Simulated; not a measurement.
Relaxation of CH4BFOSi (9 atoms, charge 0, multiplicity 1), to a largest force component of 0.015 eV/Å in at most 40 steps.

Level of theory: RKS PBE0-D4/def2-SVPD.

```xyz
9
Properties=species:S:1:pos:R:3:forces:R:3
O 2.560 1.030 -0.423 -3.38 0.20 1.16
C 1.349 0.970 -0.066 4.21 -0.30 -1.53
B 0.520 -0.338 -0.361 3.45 -2.96 -2.18
F 1.255 -1.427 -1.050 -2.15 3.13 1.93
Si -1.287 -0.508 0.222 -1.21 -0.38 1.32
H 0.880 1.812 0.458 -0.05 0.54 0.24
H -1.786 -1.818 -0.140 -0.55 -0.71 -0.16
H -2.058 0.570 -0.400 -0.39 0.46 -0.23
H -1.345 -0.337 1.744 0.06 0.01 -0.56
```

Where does it end, and by what steps?

It did not converge within its limit. After 39 steps the energy has fallen by 0.817 eV; O1 moved furthest, 1.62 Å.

| step | energy less start (eV) | largest force component (eV/Å) | accepted |
| --- | --- | --- | --- |
| 0 | 0.0000 | 4.211 | yes |
| 2 | -0.6971 | 1.026 | yes |
| 4 | -0.7298 | 0.426 | yes |
| 6 | -0.7241 | 1.261 | no |
| 8 | -0.7389 | 0.036 | yes |
| 10 | -0.7413 | 0.143 | yes |
| 12 | -0.7428 | 0.147 | yes |
| 14 | -0.7465 | 0.268 | yes |
| 16 | -0.7564 | 0.099 | yes |
| 18 | -0.7632 | 0.162 | yes |
| 20 | -0.7689 | 0.151 | yes |
| 22 | -0.7827 | 0.168 | yes |
| 24 | -0.7945 | 0.095 | yes |
| 26 | -0.8009 | 0.138 | yes |
| 28 | -0.8102 | 0.111 | yes |
| 30 | -0.8111 | 0.094 | yes |
| 32 | -0.8133 | 0.414 | no |
| 34 | -0.8154 | 0.091 | yes |
| 36 | -0.8161 | 0.086 | yes |
| 38 | -0.8167 | 0.148 | yes |
| 39 | -0.8174 | 0.062 | yes |

```xyz
9
Properties=species:S:1:pos:R:3
O 1.902 0.871 1.053
C 1.480 0.980 -0.080
B 0.451 -0.126 -0.613
F 0.802 -0.743 -1.739
Si -1.267 -0.634 0.359
H 1.858 1.808 -0.736
H -1.642 -2.053 0.082
H -2.352 0.255 -0.170
H -1.144 -0.406 1.827
```

Run time: 93 s on 2 threads of Intel(R) Xeon(R) 6975P-C (Granite Rapids), with other jobs on the host, peak memory 0.35 GiB.
